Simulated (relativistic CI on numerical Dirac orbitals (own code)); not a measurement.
## Level scheme of Sg29+

Computed by Dirac-Coulomb-Breit CI, orbitals from a KLI potential per configuration, model QED, unscaled Slater integrals (own radial code, finite nucleus).

CI space (outside the closed core [Kr] 4d10 4f14): 5s²5p⁶5d⁹, 5s²5p⁶5d⁸5f, 5s²5p⁵5d¹⁰, 5s²5p⁶5d⁸6s, 5s²5p⁶5d⁸5g, 5s²5p⁵5d⁹5f, 5s5p⁶5d¹⁰, 5s²5p⁶5d⁸6p, 5s²5p⁶5d⁷5f6s, 5s²5p⁵5d⁹5g, 5s²5p⁶5d⁷6s6p, 5s5p⁶5d⁹5f, 5s²5p⁶5d⁸6d, 5s²5p⁵5d⁹6s, 5s²5p⁶5d⁷6s², 5s²5p⁶5d⁶5f6s², 5s²5p⁶5d⁶5g6s², 5s²5p⁵5d⁷5f6s². Double excitations out of closed p, d and f shells are left out; levels of such configurations are missing from the list, as are those of other unlisted configurations, and high levels can miss mixing partners.

The lowest level is 5s²5p⁶5d⁹ ²D5/2, with 100 % of that term; Hund's rules for 5s²5p⁶5d⁹ give ²D with J = 5/2, in agreement.

```
No.  Configuration  Term     J  E (cm⁻¹)    %  Lifetime (s)
  1      5s²5p⁶5d⁹    ²D   5/2         0  100              
  2      5s²5p⁶5d⁹    ²D   3/2    209712  100      6.75e-06
  3     5s²5p⁵5d¹⁰   ²P°   3/2   1367190   55      1.21e-10
  4      5d⁸(3F)5f   ⁴F°   5/2   1386133   28      1.75e-09
  5      5d⁸(3F)5f   ⁴F°   7/2   1395637   45      1.75e-08
  6      5d⁸(3F)5f   ⁴D°   3/2   1407501   23      7.98e-11
  7      5d⁸(3F)5f   ²I°  13/2   1411790   42              
  8      5d⁸(3F)5f   ⁴G°   9/2   1414905   36      1.86e-04
  9      5d⁸(1D)5f   ²F°   5/2   1415499   37      4.80e-10
 10      5d⁸(3F)5f   ⁴H°  11/2   1423561   40      1.11e-02
 11      5d⁸(1D)5f   ²G°   7/2   1435015   30      1.83e-09
 12      5d⁸(1D)5f   ²D°   3/2   1438449   49      4.79e-10
 13      5d⁸(3F)5f   ⁴I°  15/2   1446163   84      1.89e-03
 14      5d⁸(1D)5f   ²H°   9/2   1449896   38      6.18e-05
 15      5d⁸(1G)5f   ²P°   1/2   1450048   43      1.61e-09
 16      5d⁸(3F)5f   ²G°   9/2   1453995   52      1.90e-05
 17      5d⁸(1D)5f   ²P°   1/2   1456578   53      6.63e-10
 18      5d⁸(3F)5f   ⁴H°  13/2   1458814   69      1.33e-03
 19      5d⁸(3F)5f   ²F°   7/2   1472490   46      1.83e-09
 20      5d⁸(1D)5f   ²H°  11/2   1475658   47      3.59e-04
 21      5d⁸(1S)5f   ²F°   5/2   1487713   40      7.09e-09
 22      5d⁸(1D)5f   ²G°   9/2   1497140   44      2.10e-04
 23      5d⁸(3F)5f   ⁴G°  11/2   1509990   49      2.63e-04
 24      5d⁸(1D)5f   ²D°   5/2   1517300   35      2.29e-09
 25      5d⁸(1D)5f   ²P°   3/2   1518077   36      1.15e-11
 26      5d⁸(1G)5f   ²D°   3/2   1523102   34      7.90e-12
 27      5d⁸(3F)5f   ⁴G°   7/2   1538196   33      3.88e-12
 28      5d⁸(3F)5f   ⁴F°   5/2   1542748   26      3.50e-12
 29      5d⁸(1S)5f   ²F°   7/2   1551624   46      1.52e-10
 30      5d⁸(3F)6s    ⁴F   9/2   1554180   86      2.48e-07
 31      5d⁸(3F)6s    ²F   7/2   1571071   59      1.78e-08
 32      5d⁸(1D)6s    ²D   5/2   1579405   47      5.23e-08
 33      5d⁸(3P)5f   ⁴F°   3/2   1583655   78      8.76e-09
 34      5d⁸(1D)6s    ²D   3/2   1587580   51      2.16e-08
 35      5d⁸(3F)5f   ⁴D°   1/2   1599498   46      2.92e-08
 36      5d⁸(3P)5f   ⁴F°   5/2   1602747   38      1.81e-10
 37      5d⁸(3F)5f   ⁴I°  11/2   1613371   62      5.54e-06
 38      5d⁸(3F)5f   ⁴D°   3/2   1614022   38      3.72e-10
 39      5d⁸(3F)5f   ⁴H°   9/2   1616179   45      5.48e-06
 40      5d⁸(3F)5f   ⁴H°   7/2   1619924   33      1.77e-10
 41      5d⁸(1G)5f   ²K°  13/2   1628956   78      1.95e-05
 42      5d⁸(1S)6s    ²S   1/2   1631350   50      2.87e-08
 43      5d⁸(3P)5f   ²G°   9/2   1636961   34      9.38e-06
 44      5d⁸(1G)5f   ²D°   5/2   1639096   42      3.02e-09
 45      5d⁸(3P)5f   ⁴D°   1/2   1641312   54      4.79e-10
 46      5d⁸(3P)5f   ⁴F°   9/2   1648379   40      8.03e-06
 47      5d⁸(1G)5f   ²F°   7/2   1649116   45      1.78e-10
 48      5d⁸(3F)5f   ⁴I°  13/2   1657371   52      5.02e-06
 49      5d⁸(1G)5f   ²P°   1/2   1659514   39      8.98e-11
 50      5d⁸(3F)5f   ²G°   7/2   1661696   31      1.10e-09
 51      5d⁸(3P)5f   ⁴D°   3/2   1662638   40      1.38e-10
 52      5d⁸(3F)5f   ⁴H°  11/2   1666060   52      5.84e-06
 53    5s²5p⁶5d⁸5f   ²F°   5/2   1666542   24      7.75e-11
 54      5d⁸(3F)5f   ⁴F°   3/2   1666959   28      9.66e-10
 55      5d⁸(1G)5f   ²K°  15/2   1675253   84      1.82e-05
 56      5d⁸(3P)5f   ⁴D°   5/2   1676253   47      3.28e-09
 57      5d⁸(3P)5f   ⁴G°   7/2   1679157   48      4.20e-10
 58      5d⁸(1G)5f   ²I°  11/2   1680719   66      1.25e-05
 59      5d⁸(1G)5f   ²H°   9/2   1681662   36      5.24e-06
 60      5d⁸(1G)5f   ²G°   7/2   1684744   42      6.74e-10
 61      5d⁸(3P)5f   ²F°   5/2   1688435   58      3.88e-10
 62      5d⁸(3P)5f   ⁴G°  11/2   1689673   39      8.00e-06
 63      5d⁸(3F)5f   ²H°   9/2   1698635   44      5.91e-06
 64      5d⁸(3P)5f   ²D°   3/2   1713805   60      5.37e-10
 65      5d⁸(3P)5f   ⁴G°   9/2   1719348   51      2.20e-06
 66      5d⁸(3P)5f   ⁴D°   7/2   1722558   47      4.69e-08
 67      5d⁸(1G)5f   ²I°  13/2   1723791   88      1.44e-05
 68      5d⁸(3P)5f   ²D°   5/2   1731282   56      1.60e-10
 69      5d⁸(1G)5f   ²G°   9/2   1732118   61      1.06e-06
 70      5d⁸(1G)5f   ²H°  11/2   1732292   71      1.08e-05
```

Energies count from the lowest computed level; ° marks odd parity; lifetimes are radiative, by E1, M1, E2, M2, E3 decay to levels of this space only; some are left blank where a channel outside the calculation adds to the decay or the decay crosses a small, uncertain gap. Percentages are summed over parent terms; the parents shown are those of the largest component, closed shells are left out there.

The mean weight of the leading LS term, summed over parents, in these 70 levels is 49 %, and that of the leading jj configuration (from the same eigenvectors) 85 %, so jj coupling describes them better and the LS labels are nominal.

At this charge energies of transitions that change n are usually good to better than 1 %, and those within a shell (Δn = 0) to a few per cent.

LS names give the leading component of a level, which can be under half, so a name can repeat, a term be missing and a line seem to break the LS rules.

Cost: the run behind this took 4.4 s of wall time on one thread of Arm Neoverse N1. The host was shared with other jobs.
